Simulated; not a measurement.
Consider the formal exchange of groups at a C–C bond: `S=C[CH2][GeH3]` + `C[Se]C` → `C[Se]CC=S` + `[CH3][GeH3]`.

Computed with an electronic-structure code on PBE0-D4/def2-TZVP structures; ΔE is electronic, products minus reactants. CCSD(T)/CBS adds triple-zeta CCSD(T) − MP2 to the extrapolated MP2 energy (def2 sets, frozen cores). DFT in def2-TZVPP. For Ge, Se outer-core shells are correlated without core-valence functions, which leaves a few kJ/mol of doubt a bond. Scalar relativity is left out up to krypton. One conformer a species, not always the lowest.

Question: Is it downhill or uphill in electronic energy at CCSD(T)/CBS, and by how much? (An estimate is asked.)

Answer: Computed: Downhill: ΔE = -8.8 kJ/mol.

Question: What do these levels give: PBE0-D4, ωB97X-V, ωB97M-V, CCSD(T)/def2-TZVPP, HF/def2-QZVPP, HF/CBS(def2)? (An estimate is asked.)

Answer: the program gave: PBE0-D4 -9.0, ωB97X-V -5.5, ωB97M-V -6.7, CCSD(T)/def2-TZVPP -8.5, HF/def2-QZVPP 3.0, HF/CBS(def2) 3.0 kJ/mol.

Largest T1 diagnostic among the species: 0.015.

In def2-TZVPP, CCSD(T) changes the Hartree–Fock value by −11.2 kJ/mol (the triples alone add −2.5 kJ/mol) and MP2 changes it by −13.7 kJ/mol. The D4 term adds −4.4 kJ/mol with B3LYP and −2.4 kJ/mol with PBE0; it sums over pairs of atoms, weighted by their polarisabilities, and B3LYP, whose exchange is more repulsive, gets the larger term.

B3LYP here is the variant with VWN-RPA as its local correlation; programs differ in this.

Wall-clock times of runs on species here (8 to 11 atoms): PBE0-D4/def2-TZVPP single point (4 runs), 2.2 to 5.5 s each; wB97X-V/def2-TZVPP single point (4 runs), 4.7 to 13 s each; MP2/def2-QZVPP single point (4 runs), 15 to 45 s each; CCSD(T)/def2-TZVPP single point (4 runs), 27 s to 5.9 min each. They ran on 2 to 4 threads of Arm Neoverse N1 or Arm Neoverse V1 (where recorded). Some hosts were shared, and the program was a development build.
